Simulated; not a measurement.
Cost and result up the ladder for Ag(en)Br2 (C₂H₈AgBr₂N₂) (15 atoms). The state is a doublet with charge 0. Geometry: PBE-D4/def2-SVP.

| atom | x (Å) | y (Å) | z (Å) |
| --- | --- | --- | --- |
| Ag1 | -1.815 | -0.148 | 0.292 |
| N2 | 0.195 | -1.248 | 0.675 |
| C3 | 1.246 | -0.668 | -0.169 |
| C4 | 1.114 | 0.860 | -0.211 |
| N5 | -0.225 | 1.243 | -0.674 |
| H6 | 0.394 | -1.161 | 1.681 |
| H7 | 0.006 | -2.241 | 0.494 |
| H8 | 2.275 | -0.940 | 0.160 |
| H9 | 1.121 | -1.075 | -1.194 |
| H10 | 1.248 | 1.268 | 0.814 |
| H11 | 1.934 | 1.284 | -0.834 |
| H12 | -0.336 | 1.161 | -1.693 |
| H13 | -0.504 | 2.199 | -0.420 |
| Br14 | -3.604 | 1.520 | -0.284 |
| Br15 | -3.050 | -2.056 | 1.362 |

The program on 6 threads of Intel Xeon on a shared host. Times are rough, and most runs start from the orbitals of an earlier one. CAM-B3LYP-D4/def2-TZVP serves as the yardstick here, not as an exact answer. Differences are given only for rows in sets of like size (and for xTB, whose basis is part of the method), since another set adds its own error. Binding counts from free atoms at the same level (Ag doublet, N quartet, C triplet, H doublet, Br doublet; other spins of the atoms weren't run), without zero-point energy or a counterpoise term.

In the def2 sets Ag takes a core potential; there is no spin–orbit coupling. Correlated methods freeze 22 core orbitals; core or outer-core shells of Ag, Br are correlated, in sets that lack core-valence functions. No other spin state of charge 0 was run.

Correlated methods converge slowly with the basis.

```csv
level,functions,wall time
PBE-D4/def2-SVP,191,4 s
PBE0-D4/def2-SVP,191,7 s
revPBE-D4/def2-TZVP (with forces),308,9 s
PBE-D4/def2-TZVP,308,11 s
r2SCAN-D4/def2-TZVP,308,14 s
MP2/def2-TZVP,308,18 s
PBE0-D4/def2-TZVP,308,21 s
CAM-B3LYP-D4/def2-TZVP,308,30 s
```

**Question.** Estimate what each level gives for the binding energy per atom (eV).

**Answer.** 
```
                            level  binding energy per atom (eV)  difference from CAM-B3LYP-D4/def2-TZVP (eV)
                  PBE-D4/def2-SVP                          3.53                                            –
                 PBE0-D4/def2-SVP                          3.45                                            –
revPBE-D4/def2-TZVP (with forces)                          3.40                                         0.00
                 PBE-D4/def2-TZVP                          3.50                                         0.09
              r2SCAN-D4/def2-TZVP                          3.42                                         0.01
                    MP2/def2-TZVP                          3.29                                        -0.12
                PBE0-D4/def2-TZVP                          3.41                                         0.00
           CAM-B3LYP-D4/def2-TZVP                          3.41                                         0.00
```
